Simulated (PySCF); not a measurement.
Vertical ionisation of several complexes

Computed with PySCF 2.14.0, B3LYP, def2-SVP on the ligands and scalar-relativistic core potentials on the metal (def2; Stuttgart 1997 for actinides; CRENBL for Ra), no spin-orbit coupling, vacuum. One electron is taken off at the relaxed geometry; the lower of the one or two spin states computed is given. Charges are Mulliken's.

| compound | state | point group | M–first ligand (Å) | ionisation energy (eV) | −ε(HOMO) (eV) | state after | change of charge on M (e) | spin on M after (e) |
| --- | --- | --- | --- | --- | --- | --- | --- | --- |
| TlBr3 | singlet | D3h | 2.559 | 10.32 | 8.29 | doublet | 0.10 | -0.06 |
| Bi(CH3)I2 | singlet | Cs | 2.297 | 8.74 | 6.86 | doublet | 0.12 | 0.02 |
| TlH3 | singlet | D3h | 1.758 | 10.35 | 7.80 | doublet | 0.37 | 0.20 |
| Hg(NC)2 | singlet | D∞h | 1.971 | 10.65 | 8.47 | doublet | 0.19 | -0.02 |
| Ra(NO2)2 | singlet | D2d | 2.745 | 8.20 | 6.05 | doublet | 0.24 | 0.00 |

(1) What follows for compound OsS3F2, state singlet, point group D3h, M–first ligand (Å) 2.128?

One start shape was tried for each compound. Distances are means of the shortest metal–ligand contacts. Open shells may have lower solutions than those found. Unstable modes were found for Ra(NO2)2. Ligands: NC cyanide bound by N. Where the spin on M lies well between 0 and 1 the hole is shared, which such functionals overdo.

## Answers

(1) ionisation energy (eV): 10.06, −ε(HOMO) (eV): 8.01, state after: doublet, change of charge on M (e): 0.03, spin on M after (e): -0.59.

Timing: 18 timed runs behind this (inputs of 4 to 7 atoms) took 0.5 to 77 s of wall time each (median 6.2 s), on 2 threads of various Arm Neoverse and Intel Xeon processors. The hosts were shared, so the times are rough.
